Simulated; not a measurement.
Initial-state core-level shifts of the lawrencium ion Lr+ when its valence configuration changes from [Rn] 5f14 7s2. All-electron calculation, Dirac Kohn-Sham, LDA (Slater exchange, Perdew-Wang correlation), spin-unpolarised, spherical densities, finite nucleus; open shells fill j = l - 1/2 first; Fermi nuclear charge, rms radius 5.95 fm (estimated from 0.836 A^(1/3) + 0.57 fm). Program: a radial shooting solver on a logarithmic mesh with Libxc functionals. Shifts are changes of the shell-averaged eigenvalues in eV (positive: less bound); the change of the density at the nucleus, which sets a Mossbauer isomer shift, is in e/bohr^3, on a base of 1.567e+07.

| valence | 1s | 2s | 4d | 6p | density at nucleus |
|---|---|---|---|---|---|
| 5f13 7s2 7p1 | -8.645 | -9.042 | -9.365 | -5.881 | +552 |
| 5f12 6d1 7s2 7p1 | -14.647 | -15.395 | -16.108 | -8.849 | +942 |
| 5f13 6d1 7s2 | -5.765 | -6.072 | -6.433 | -3.116 | +360 |
| 5f14 7s1.5 7p0.5 | -0.608 | -0.605 | -0.604 | -0.589 | -208 |
| 5f14 6d1 7s1 | +1.367 | +1.440 | +1.417 | +1.394 | -534 |
| 5f12 7s2 7p2 | -17.716 | -18.580 | -19.239 | -11.689 | +1179 |
| 5f14 7s1 7p1 | -1.203 | -1.197 | -1.194 | -1.165 | -423 |
| 5f14 6d0.5 7s1.5 | +0.711 | +0.749 | +0.736 | +0.721 | -275 |
| 5f14 7p2 | -2.353 | -2.341 | -2.337 | -2.274 | -875 |

Cost: 10 timed runs behind this took 0.27 to 0.58 s of wall time each (median 0.31 s), on one thread (processor not recorded).
